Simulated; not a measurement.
All-electron atom: the gallium ion Ga23+ in [He] 2s2 2p4. Calculated with a radial shooting solver on a logarithmic mesh with Libxc functionals: Dirac Kohn-Sham, PBE, spin-unpolarised, spherical densities, finite nucleus; open shells fill j = l - 1/2 first; Fermi nuclear charge, rms radius 3.9973 fm.

Normalised radial functions P(r) = r R(r) (large component), r in bohr:

```
   r/bohr * 1s1/2, o 2s1/2, + 2p3/2 (the largest magnitude, 4.05, reaches the edge; | marks zero, & curves that meet)
 0.003179                             + o    *
 0.003883                             +  o    *
 0.004705                             +  o      *
 0.005701                             +   o      *
 0.006908                             +   o        *
  0.00837                             +    o         *
  0.01014                             |+    o          *
  0.01229                             |+    o            *
  0.01489                             |+     o              *
  0.01819                             | +    o                *
  0.02204                             | +     o                *
   0.0267                             |  +    o                  *
  0.03235                             |   +  o                   *
   0.0392                             |    +o                   *
   0.0475                             |   o  +                 *
  0.05755                             | o     +             *
  0.06973                            o|         +       *
  0.08517                        o    |           + *
   0.1032                    o        |         *   +
    0.125                 o           |     *        +
   0.1515              o              |  *           +
   0.1836              o              | *           +
   0.2224               o             |*          +
   0.2695                  o          *         +
   0.3266                     o       *      +
   0.3989                        o    *   +
   0.4833                           o * +
   0.5856                            o*+
   0.7096                             &
```

1s1/2: eigenvalue -11461.2 eV, 0 radial nodes, <r> = 0.0485 bohr, 90 % of the charge inside 0.0866 bohr. 2s1/2: eigenvalue -2342.7 eV, 1 radial node at r = 0.0648 bohr, <r> = 0.209 bohr, 90 % of the charge inside 0.321 bohr. 2p3/2: eigenvalue -2196.5 eV, 0 radial nodes, <r> = 0.182 bohr, 90 % of the charge inside 0.294 bohr.

The run behind this took 0.05 s of wall time on one thread (processor not recorded).
